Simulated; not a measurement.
Steps of a relaxation of `B[CH2][SnH2][Cl]` with RKS PBE0-D4/def2-TZVP.

```sh
$ dft run in.yaml --threads 4 --pin off --events-out ev --progress --plain --max-ram 10444MiB
```

```yaml
crystal:
  periodic: [false, false, false]
  atoms:
    - {symbol: B, position_ang: [-1.090776, 1.119214, -0.117432]}
    - {symbol: C, position_ang: [-0.165756, 0.517291, 0.940221]}
    - {symbol: Sn, position_ang: [0.887750, -0.832288, -0.485914]}
    - {symbol: Cl, position_ang: [0.147683, -3.009130, 0.121189]}
    - {symbol: H, position_ang: [-2.137449, 0.565742, -0.408963]}
    - {symbol: H, position_ang: [-0.747257, 2.100760, -0.757564]}
    - {symbol: H, position_ang: [-0.570121, -0.218661, 1.661724]}
    - {symbol: H, position_ang: [0.658944, 1.121825, 1.365782]}
    - {symbol: H, position_ang: [2.581106, -0.767621, -0.156481]}
    - {symbol: H, position_ang: [0.519076, -0.648231, -2.159561]}
basis:
  gaussian: {orbitals: def2-TZVP}
hamiltonian: {xc: pbe0, dispersion: d4}
relax: {f_tol: 0.005, max_steps: 150}
```

Positions (Å) and forces (eV/Å) along the path, 13 of 13 steps:

```xyz
10
step=1 energy=-20160.5224 eV
B    -1.091    1.119   -0.117   -0.064    0.057   -0.068
C    -0.166    0.517    0.940    0.176   -0.184   -0.004
Sn    0.888   -0.832   -0.486   -0.097   -0.218    0.190
Cl    0.148   -3.009    0.121    0.194    0.551   -0.165
H    -2.137    0.566   -0.409    0.417    0.199    0.115
H    -0.747    2.101   -0.758   -0.116   -0.395    0.257
H    -0.570   -0.219    1.662    0.198    0.380   -0.345
H     0.659    1.122    1.366   -0.443   -0.299   -0.220
H     2.581   -0.768   -0.156   -0.328   -0.041   -0.074
H     0.519   -0.648   -2.160    0.062   -0.050    0.313
10
step=2 energy=-20160.5674 eV
B    -1.093    1.119   -0.112    0.027   -0.040   -0.111
C    -0.160    0.501    0.916    0.018    0.055    0.130
Sn    0.886   -0.816   -0.470   -0.070    0.036    0.054
Cl    0.169   -2.943    0.109   -0.088   -0.235    0.069
H    -2.122    0.567   -0.406    0.091    0.089    0.058
H    -0.747    2.084   -0.746   -0.061   -0.083    0.101
H    -0.561   -0.220    1.635    0.046    0.110   -0.087
H     0.649    1.103    1.342   -0.142   -0.042   -0.038
H     2.543   -0.790   -0.160    0.226    0.048    0.047
H     0.519   -0.657   -2.107   -0.047    0.062   -0.222
10
step=3 energy=-20160.5760 eV
B    -1.083    1.110   -0.122   -0.068    0.079    0.074
C    -0.154    0.501    0.912   -0.007   -0.007    0.021
Sn    0.885   -0.835   -0.470    0.018    0.030    0.042
Cl    0.160   -2.972    0.113   -0.008   -0.018    0.003
H    -2.120    0.574   -0.398    0.040   -0.010   -0.024
H    -0.753    2.088   -0.735    0.004   -0.044   -0.007
H    -0.560   -0.209    1.634   -0.008    0.011   -0.021
H     0.637    1.116    1.344    0.000   -0.029   -0.052
H     2.554   -0.778   -0.157    0.040   -0.012    0.003
H     0.518   -0.646   -2.118   -0.010   -0.002   -0.039
10
step=4 energy=-20160.5771 eV
B    -1.095    1.121   -0.113    0.015   -0.019   -0.044
C    -0.158    0.500    0.908    0.041   -0.029    0.008
Sn    0.892   -0.837   -0.468   -0.023    0.014    0.008
Cl    0.163   -2.976    0.115    0.010    0.021   -0.009
H    -2.126    0.580   -0.396   -0.007    0.013    0.013
H    -0.760    2.092   -0.732   -0.010    0.004    0.011
H    -0.563   -0.207    1.632   -0.001   -0.004   -0.004
H     0.643    1.107    1.330   -0.011    0.015    0.004
H     2.565   -0.783   -0.153   -0.022   -0.006    0.000
H     0.524   -0.649   -2.120    0.008   -0.010    0.014
10
step=5 energy=-20160.5774 eV
B    -1.097    1.117   -0.113   -0.004    0.002   -0.008
C    -0.155    0.501    0.906   -0.009    0.007    0.004
Sn    0.891   -0.835   -0.469    0.020   -0.005    0.010
Cl    0.159   -2.974    0.104   -0.006   -0.001   -0.001
H    -2.134    0.582   -0.383    0.002   -0.001    0.001
H    -0.764    2.086   -0.737   -0.003   -0.001    0.005
H    -0.558   -0.204    1.635    0.004   -0.004   -0.006
H     0.643    1.114    1.325    0.006    0.001   -0.001
H     2.561   -0.791   -0.143   -0.007    0.000   -0.004
H     0.537   -0.647   -2.123   -0.003    0.001    0.000
10
step=6 energy=-20160.5774 eV
B    -1.097    1.116   -0.113   -0.004    0.000   -0.008
C    -0.154    0.502    0.906   -0.006    0.007    0.003
Sn    0.891   -0.835   -0.469    0.020   -0.003    0.009
Cl    0.154   -2.973    0.101   -0.006   -0.001    0.000
H    -2.133    0.577   -0.383   -0.002    0.000    0.001
H    -0.768    2.086   -0.736   -0.002    0.000    0.004
H    -0.555   -0.202    1.637    0.003   -0.006   -0.006
H     0.644    1.117    1.323    0.006    0.002    0.001
H     2.561   -0.794   -0.140   -0.006    0.000   -0.003
H     0.540   -0.645   -2.123   -0.004    0.001    0.000
10
step=7 energy=-20160.5776 eV
B    -1.101    1.108   -0.112   -0.010   -0.001    0.005
C    -0.147    0.508    0.905    0.006    0.011   -0.003
Sn    0.896   -0.833   -0.467   -0.002    0.002    0.000
Cl    0.123   -2.963    0.086    0.003   -0.006    0.004
H    -2.129    0.553   -0.379   -0.003    0.001    0.000
H    -0.788    2.083   -0.737    0.003   -0.001   -0.001
H    -0.537   -0.196    1.641   -0.001   -0.004   -0.003
H     0.649    1.131    1.314    0.001    0.002    0.005
H     2.563   -0.809   -0.127   -0.001   -0.007    0.000
H     0.555   -0.632   -2.121    0.004    0.003   -0.006
10
step=8 energy=-20160.5776 eV
B    -1.105    1.104   -0.111   -0.008   -0.005    0.007
C    -0.143    0.512    0.904    0.012    0.008   -0.008
Sn    0.897   -0.832   -0.467    0.004   -0.004   -0.001
Cl    0.110   -2.959    0.080   -0.001    0.002   -0.004
H    -2.129    0.541   -0.374   -0.005    0.002    0.001
H    -0.803    2.082   -0.737    0.004   -0.001   -0.003
H    -0.526   -0.192    1.643   -0.003   -0.002    0.001
H     0.651    1.141    1.306   -0.001    0.000    0.006
H     2.563   -0.828   -0.118   -0.004    0.003    0.001
H     0.569   -0.620   -2.123    0.002   -0.003    0.000
10
step=9 energy=-20160.5777 eV
B    -1.107    1.104   -0.110   -0.005   -0.006    0.005
C    -0.142    0.513    0.903    0.002    0.010   -0.009
Sn    0.898   -0.832   -0.467    0.008   -0.006   -0.005
Cl    0.106   -2.959    0.075    0.000    0.003   -0.001
H    -2.132    0.541   -0.370   -0.003    0.001    0.001
H    -0.806    2.080   -0.738    0.003    0.000   -0.002
H    -0.524   -0.191    1.644   -0.003    0.000    0.002
H     0.652    1.143    1.304    0.001   -0.003    0.004
H     2.563   -0.829   -0.115   -0.003    0.001    0.001
H     0.575   -0.621   -2.124   -0.001    0.000    0.003
10
step=10 energy=-20160.5777 eV
B    -1.110    1.102   -0.109    0.000   -0.006    0.007
C    -0.139    0.514    0.901   -0.009    0.013   -0.009
Sn    0.899   -0.833   -0.467    0.007   -0.005   -0.002
Cl    0.097   -2.957    0.068    0.002    0.004   -0.002
H    -2.136    0.538   -0.362    0.000    0.000    0.001
H    -0.812    2.077   -0.740    0.002    0.000   -0.001
H    -0.517   -0.188    1.645    0.000    0.002    0.002
H     0.654    1.148    1.298    0.001   -0.006    0.002
H     2.563   -0.834   -0.106   -0.003   -0.002   -0.002
H     0.584   -0.617   -2.125    0.001    0.000    0.004
10
step=11 energy=-20160.5777 eV
B    -1.113    1.099   -0.108    0.004   -0.007    0.003
C    -0.137    0.517    0.900   -0.009    0.009   -0.007
Sn    0.902   -0.832   -0.466    0.002   -0.007   -0.004
Cl    0.088   -2.954    0.060    0.002    0.004    0.000
H    -2.140    0.533   -0.355    0.002    0.001    0.002
H    -0.820    2.073   -0.743    0.000    0.000    0.001
H    -0.511   -0.184    1.647    0.002    0.003    0.001
H     0.656    1.153    1.293   -0.001   -0.006    0.002
H     2.564   -0.843   -0.099   -0.003    0.000    0.000
H     0.594   -0.612   -2.125    0.001    0.002    0.003
10
step=12 energy=-20160.5777 eV
B    -1.114    1.098   -0.108    0.002   -0.003    0.005
C    -0.136    0.517    0.899   -0.007    0.005   -0.006
Sn    0.903   -0.833   -0.466    0.000   -0.003   -0.001
Cl    0.084   -2.954    0.056    0.002    0.004   -0.001
H    -2.141    0.531   -0.352    0.004    0.001    0.001
H    -0.823    2.071   -0.744    0.000   -0.001    0.000
H    -0.509   -0.182    1.649    0.003    0.003    0.000
H     0.658    1.155    1.290   -0.002   -0.005    0.001
H     2.564   -0.846   -0.096   -0.002   -0.001    0.000
H     0.599   -0.609   -2.125    0.000   -0.001    0.001
10
step=13 energy=-20160.5777 eV
B    -1.115    1.098   -0.107    0.003   -0.003    0.001
C    -0.136    0.518    0.899   -0.005    0.003   -0.003
Sn    0.903   -0.832   -0.466   -0.002   -0.001    0.001
Cl    0.084   -2.953    0.055    0.000    0.002   -0.001
H    -2.142    0.530   -0.351    0.003    0.001    0.001
H    -0.824    2.070   -0.745   -0.001   -0.001    0.001
H    -0.508   -0.181    1.649    0.003    0.002   -0.001
H     0.658    1.156    1.289   -0.002   -0.003    0.001
H     2.563   -0.848   -0.094    0.000    0.001    0.000
H     0.600   -0.607   -2.125    0.000   -0.001    0.000
```

Hardware: 4 threads of an Arm Neoverse V1 on a shared host. Wall time 45 s, peak host memory 0.49 GiB.
